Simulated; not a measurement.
Species: P. Configuration: [He] 2s2 2p4 3s2 3p5 (not the ground configuration).

Method: non-relativistic Kohn-Sham, exchange-only r2SCAN, spin-unpolarised, spherical densities, point nucleus; meta-GGA in the generalised Kohn-Sham scheme; computed with a radial shooting solver on a logarithmic mesh with Libxc functionals.

Energy parts (eV):
part                  energy
total              -8987.473
kinetic             8987.473
electron-nucleus  -21120.280
Hartree             3707.818
exchange            -562.485

Orbitals (lengths in bohr, moments of r in powers of bohr; r(max) is where P^2 peaks; r(90%) holds 90 % of the orbital's charge):
| orbital | occ. | eigenvalue (eV) | r(90%) | r(max) | <r^2> |
|---|---|---|---|---|---|
| 1s | 2 | -2155.519 | 0.185 | 0.06803 | 0.01450 |
| 2s | 2 | -215.1781 | 0.770 | 0.4084 | 0.2906 |
| 2p | 4 | -167.6271 | 0.743 | 0.3408 | 0.2519 |
| 3s | 2 | -18.7470 | 2.53 | 1.399 | 3.243 |
| 3p | 5 | -8.0413 | 3.02 | 1.520 | 4.428 |

The highest occupied level is 3p at -8.041 eV. The density falls to 0.001 e/bohr^3 at r = 3.99 bohr.

Time and hardware: the calculation behind this took 0.04 s of wall time on one thread (processor not recorded).
